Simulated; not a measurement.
Species: Po XLIX. Configuration: [Kr].

Method: Dirac Kohn-Sham, relativistic LDA (MacDonald-Vosko exchange, VWN5 correlation), spin-unpolarised, spherical densities, finite nucleus; Fermi nuclear charge, rms radius 5.5628 fm; computed with a radial shooting solver on a logarithmic mesh with Libxc functionals.

Energy parts (eV):
part                       energy
total                  -559247.67
kinetic                 660845.48
electron-nucleus      -1324382.20
Hartree                 111028.60
exchange-correlation     -6739.56

Orbitals (lengths in bohr, moments of r in powers of bohr; r(max) is where P^2 peaks):
orbital,occ.,eigenvalue (eV),<1/r>,<r^2>,<r^4>,r(max)
1s1/2,2,-94809.15,104.6,0.0003389,3.196e-07,0.009533
2s1/2,2,-19134.73,26.01,0.005052,0.00004499,0.05573
2p1/2,2,-18511.08,25.96,0.003539,0.00002632,0.04058
2p3/2,4,-16087.38,20.48,0.004707,0.00004338,0.04848
3s1/2,2,-6414.943,9.681,0.03184,0.001521,0.1557
3p1/2,2,-6137.448,9.594,0.02874,0.001299,0.1447
3p3/2,4,-5573.903,8.159,0.03451,0.001840,0.1601
3d3/2,4,-5128.322,8.050,0.02597,0.001165,0.1236
3d5/2,6,-5007.202,7.735,0.02751,0.001290,0.1278
4s1/2,2,-3015.590,4.636,0.1261,0.02210,0.3306
4p1/2,2,-2893.676,4.563,0.1235,0.02155,0.3249
4p3/2,4,-2707.881,4.070,0.1409,0.02784,0.3494

The highest occupied level is 4p3/2 at -2707.9 eV. For comparison, the ionisation energy in NIST's Atomic Spectra Database is 2740 eV (theoretical). In exact Kohn-Sham theory the highest level is minus the ionisation energy; the functional's error, spin-orbit coupling or QED terms that a run lacks, the filling of open shells and the uncertainty of a tabulated value can all part the two. The electron density at the nucleus is 3.169e+06 e/bohr^3. The density falls to 0.001 e/bohr^3 at r = 0.90 bohr.

The calculation behind this took 0.09 s on one thread (processor not recorded).
